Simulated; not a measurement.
Program: an electronic-structure code.

Input file:

```yaml
crystal:
  periodic: [false, false, false]
  atoms:
    - { symbol: Ge, position_ang: [0.0, 0.0, 0.0] }
    - { symbol: H, position_ang: [0.0, 0.0, 1.9] }
    - { symbol: O, position_ang: [1.6691, 0.0, -0.5894] }
    - { symbol: H, position_ang: [1.9855, -0.9521, -0.7061] }
    - { symbol: O, position_ang: [-0.8337, 1.4443, -0.5894] }
    - { symbol: H, position_ang: [-1.7915, 1.2136, -0.8118] }
    - { symbol: Ge, position_ang: [-1.1304, -1.9584, -0.7992] }
    - { symbol: H, position_ang: [-1.8281, -2.673, 0.3861] }
    - { symbol: H, position_ang: [-2.1918, -1.5497, -1.8522] }
    - { symbol: H, position_ang: [-0.1029, -2.92, -1.4487] }
    - { symbol: Cl, position_ang: [1.3216, 1.9931, 0.7946] }
    - { symbol: H, position_ang: [0.5417, 0.817, 1.9424] }
basis:
  gaussian: { orbitals: def2-SVP }
hamiltonian:
  xc: pbe
neb:
  order_check: false
  images: 5
  f_tol: 0.05
  max_iterations: 60
  final_atoms:
    - { symbol: Ge, position_ang: [0.0, 0.0, 0.0] }
    - { symbol: H, position_ang: [0.0, 0.0, 1.9] }
    - { symbol: O, position_ang: [1.6691, 0.0, -0.5894] }
    - { symbol: H, position_ang: [1.9855, -0.9521, -0.7061] }
    - { symbol: O, position_ang: [-0.8337, 1.4443, -0.5894] }
    - { symbol: H, position_ang: [-1.7915, 1.2136, -0.8118] }
    - { symbol: Ge, position_ang: [-1.1304, -1.9584, -0.7992] }
    - { symbol: H, position_ang: [-1.8281, -2.673, 0.3861] }
    - { symbol: H, position_ang: [-2.1918, -1.5497, -1.8522] }
    - { symbol: H, position_ang: [-0.1029, -2.92, -1.4487] }
    - { symbol: Cl, position_ang: [1.3216, 1.9931, 0.7946] }
    - { symbol: H, position_ang: [0.5417, 0.817, 1.9424] }
  initial_path:
    images:
      - { positions_ang: [[0.0, 0.0, 0.0], [0.0, 0.0, 1.9], [1.6691, 0.0, -0.5894], [1.9855, -0.9521, -0.7061], [-0.8337, 1.4443, -0.5894], [-1.7915, 1.2136, -0.8118], [-1.1304, -1.9584, -0.7992], [-1.8281, -2.673, 0.3861], [-2.1918, -1.5497, -1.8522], [-0.1029, -2.92, -1.4487], [1.3216, 1.9931, 0.7946], [0.5417, 0.817, 1.9424]] }
      - { positions_ang: [[0.0, 0.0, 0.0], [0.0, 0.0, 1.9], [1.6691, 0.0, -0.5894], [1.9855, -0.9521, -0.7061], [-0.8337, 1.4443, -0.5894], [-1.7915, 1.2136, -0.8118], [-1.1304, -1.9584, -0.7992], [-1.8281, -2.673, 0.3861], [-2.1918, -1.5497, -1.8522], [-0.1029, -2.92, -1.4487], [1.3216, 1.9931, 0.7946], [0.5417, 0.817, 1.9424]] }
      - { positions_ang: [[0.0, 0.0, 0.0], [0.0, 0.0, 1.9], [1.6691, 0.0, -0.5894], [1.9855, -0.9521, -0.7061], [-0.8337, 1.4443, -0.5894], [-1.7915, 1.2136, -0.8118], [-1.1304, -1.9584, -0.7992], [-1.8281, -2.673, 0.3861], [-2.1918, -1.5497, -1.8522], [-0.1029, -2.92, -1.4487], [1.3216, 1.9931, 0.7946], [0.5417, 0.817, 1.9424]] }
      - { positions_ang: [[0.0, 0.0, 0.0], [0.0, 0.0, 1.9], [1.6691, 0.0, -0.5894], [1.9855, -0.9521, -0.7061], [-0.8337, 1.4443, -0.5894], [-1.7915, 1.2136, -0.8118], [-1.1304, -1.9584, -0.7992], [-1.8281, -2.673, 0.3861], [-2.1918, -1.5497, -1.8522], [-0.1029, -2.92, -1.4487], [1.3216, 1.9931, 0.7946], [0.5417, 0.817, 1.9424]] }
      - { positions_ang: [[0.0, 0.0, 0.0], [0.0, 0.0, 1.9], [1.6691, 0.0, -0.5894], [1.9855, -0.9521, -0.7061], [-0.8337, 1.4443, -0.5894], [-1.7915, 1.2136, -0.8118], [-1.1304, -1.9584, -0.7992], [-1.8281, -2.673, 0.3861], [-2.1918, -1.5497, -1.8522], [-0.1029, -2.92, -1.4487], [1.3216, 1.9931, 0.7946], [0.5417, 0.817, 1.9424]] }
      - { positions_ang: [[0.0, 0.0, 0.0], [0.0, 0.0, 1.9], [1.6691, 0.0, -0.5894], [1.9855, -0.9521, -0.7061], [-0.8337, 1.4443, -0.5894], [-1.7915, 1.2136, -0.8118], [-1.1304, -1.9584, -0.7992], [-1.8281, -2.673, 0.3861], [-2.1918, -1.5497, -1.8522], [-0.1029, -2.92, -1.4487], [1.3216, 1.9931, 0.7946], [0.5417, 0.817, 1.9424]] }
      - { positions_ang: [[0.0, 0.0, 0.0], [0.0, 0.0, 1.9], [1.6691, 0.0, -0.5894], [1.9855, -0.9521, -0.7061], [-0.8337, 1.4443, -0.5894], [-1.7915, 1.2136, -0.8118], [-1.1304, -1.9584, -0.7992], [-1.8281, -2.673, 0.3861], [-2.1918, -1.5497, -1.8522], [-0.1029, -2.92, -1.4487], [1.3216, 1.9931, 0.7946], [0.5417, 0.817, 1.9424]] }
```

Launched with:

```bash
$ dft run input.yaml --threads 4 --pin off --max-ram 5120MiB --backend cpu --events-out ev --progress --plain --runs-dir out
```

Q: What happens?

A: The program refused the input.

```
Error: invalid value for `neb.final_atoms`: is identical to crystal.atoms — the two endpoints must differ for a path to exist
```

The PBE/def2-SVP path search behind this (12 atoms in its input) lasted 0.02 s of wall time on 4 threads of Arm Neoverse V2. The host was shared, so the time is rough. The program was a development build.
